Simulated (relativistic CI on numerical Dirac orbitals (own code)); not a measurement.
Inner-shell lines of Bh85+

Method of calculation: Dirac-Coulomb-Breit CI, KLI orbitals optimised for each configuration, model QED, valence Slater integrals scaled by 0.85 (own radial code, finite nucleus).

CI space (outside the closed core 1s2 2p6 3s2 3p6): 2s2 3d4, 2s 3d4 4p. Levels of other configurations are missing.

The table holds the strongest lines. The upper levels have an inner-shell vacancy. Auger decay, open to those above the ionisation limit, is not computed, and radiative decays to configurations outside the model are missing too. Absolute energies can be off by a few tenths of a per cent, and at this charge the scaling can make term splittings too narrow, so close lines can change order. LS names give the leading component, which can be well under half, for lower levels too. Brackets number the levels in order of energy.

```
 E (eV)                  Upper              Lower   A (s⁻¹)  gA (s⁻¹)
33283.6   2s 3d4 4p 3G°_5 [39]   2s2 3d4 1G_4 [3]  8.51e+14  9.36e+15
33293.3   2s 3d4 4p 3I°_7 [58]  2s2 3d4 1I_6 [11]  8.51e+14  1.28e+16
33293.4   2s 3d4 4p 3H°_6 [57]   2s2 3d4 3H_5 [9]  7.40e+14  9.62e+15
33294.6   2s 3d4 4p 5F°_5 [55]   2s2 3d4 3H_4 [7]  7.21e+14  7.93e+15
33297.1   2s 3d4 4p 3G°_5 [93]  2s2 3d4 3F_4 [17]  8.47e+14  9.32e+15
33297.6   2s 3d4 4p 3H°_5 [69]  2s2 3d4 3G_4 [13]  7.28e+14  8.01e+15
33298.4   2s 3d4 4p 5D°_4 [60]  2s2 3d4 5D_3 [10]  5.52e+14  4.96e+15
33301.1   2s 3d4 4p 3H°_6 [64]  2s2 3d4 1I_6 [11]  4.54e+14  5.90e+15
33303.1  2s 3d4 4p 3F°_3 [101]  2s2 3d4 1D_2 [18]  8.52e+14  5.96e+15
33303.8   2s 3d4 4p 3G°_3 [94]  2s2 3d4 3F_2 [16]  8.39e+14  5.88e+15
33306.7  2s 3d4 4p 3H°_6 [114]  2s2 3d4 3G_5 [23]  5.88e+14  7.64e+15
33307.5  2s 3d4 4p 3I°_7 [112]  2s2 3d4 3H_6 [22]  8.52e+14  1.28e+16
33309.3  2s 3d4 4p 5F°_5 [109]  2s2 3d4 5D_4 [20]  7.63e+14  8.40e+15
33313.2  2s 3d4 4p 3G°_5 [165]  2s2 3d4 1G_4 [28]  8.41e+14  9.25e+15
33313.2  2s 3d4 4p 3G°_4 [167]  2s2 3d4 3F_3 [29]  5.69e+14  5.13e+15
33313.3  2s 3d4 4p 5D°_4 [115]  2s2 3d4 5D_3 [21]  6.68e+14  6.01e+15
33314.2  2s 3d4 4p 3H°_6 [119]  2s2 3d4 3H_6 [22]  3.87e+14  5.03e+15
33315.2  2s 3d4 4p 3F°_4 [140]  2s2 3d4 3D_3 [26]  7.23e+14  6.51e+15
33319.1   2s 3d4 4p 3K°_6 [78]  2s2 3d4 1I_6 [11]  3.97e+14  5.16e+15
33320.5   2s 3d4 4p 3G°_3 [90]  2s2 3d4 3G_4 [13]  7.13e+14  4.99e+15
33320.9   2s 3d4 4p 3D°_3 [99]  2s2 3d4 3F_4 [17]  8.48e+14  5.93e+15
33325.6   2s 3d4 4p 1H°_5 [85]  2s2 3d4 1I_6 [11]  6.60e+14  7.26e+15
33325.9  2s 3d4 4p 3G°_5 [209]  2s2 3d4 3F_4 [32]  8.52e+14  9.37e+15
33331.5  2s 3d4 4p 3D°_3 [250]  2s2 3d4 3P_2 [33]  8.53e+14  5.97e+15
33336.0  2s 3d4 4p 3K°_6 [145]  2s2 3d4 3H_6 [22]  4.06e+14  5.28e+15
33338.9  2s 3d4 4p 3F°_4 [152]  2s2 3d4 3G_5 [23]  7.30e+14  6.57e+15
33349.8  2s 3d4 4p 3D°_3 [254]  2s2 3d4 3F_4 [32]  8.60e+14  6.02e+15
34139.2  2s 3d4 4p 3H°_6 [199]  2s2 3d4 1I_6 [11]  3.66e+14  4.76e+15
34142.2  2s 3d4 4p 3G°_5 [204]  2s2 3d4 1I_6 [11]  4.64e+14  5.10e+15
34156.1  2s 3d4 4p 3H°_5 [245]  2s2 3d4 3G_4 [13]  4.64e+14  5.11e+15
34159.8  2s 3d4 4p 3I°_7 [232]  2s2 3d4 1I_6 [11]  4.83e+14  7.24e+15
34161.0  2s 3d4 4p 3G°_5 [276]  2s2 3d4 3F_4 [17]  4.78e+14  5.26e+15
34172.1  2s 3d4 4p 5F°_5 [310]  2s2 3d4 5D_4 [20]  4.29e+14  4.72e+15
34174.6  2s 3d4 4p 3I°_7 [326]  2s2 3d4 3H_6 [22]  4.76e+14  7.14e+15
34184.9  2s 3d4 4p 3G°_5 [383]  2s2 3d4 3F_4 [32]  4.64e+14  5.11e+15
```

Run time: the calculation behind this needed 1.6 s of wall time on one thread (processor not recorded).
